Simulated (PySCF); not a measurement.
Levels of Fr(74+) from EOM-EA-GCCSD

Reference: closed-shell Fr(75+), [Ne] 3s2; one electron is added. Calculated with PySCF 2.14, two-component X2C-1e with screened spin-orbit coupling, an uncontracted even-tempered set (17 s from 10 bohr⁻², ratio 2.6; 14 p from 13 bohr⁻², ratio 2.6; 6 d from 14 bohr⁻², ratio 2.8; 4 f from 180 bohr⁻², ratio 2.8); frozen 1s2; the 46 highest virtual spinors dropped; of the others 56 kept and the rest restored at second order. No Breit or QED terms. Binding energies in eV.

```tsv
level	Koopmans	second order	EOM-CCSD
3p1/2	10079.6	10080.9	10080.0
3p3/2	9271.6	9274.3	9274.5
3d3/2	8994.8	9008.8	8979.7
3d5/2	8821.9	near a pole	8821.8
```

Electric-dipole lines between these computed levels:

```
lower  upper  ΔE (eV)  vacuum wavelength (nm)
3p1/2  3d3/2   1100.3                   1.127
3p3/2  3d3/2   294.85                   4.205
3p3/2  3d5/2   452.69                   2.739
```

In EOM-CCSD the overlap with the one-orbital guess is low for 3d3/2 (weight 0.72). That can mean mixing with two-particle, one-hole states, where second order and EOM-CCSD lose accuracy, or only a rotation among the degenerate components of the shell; the terms of those configurations are not listed.

For comparison, the ionisation energy of Fr(74+) is 10070 ± 90 eV (theoretical estimate listed by NIST; NIST Atomic Spectra Database, ionization energies).

Only part of the computed levels is shown.
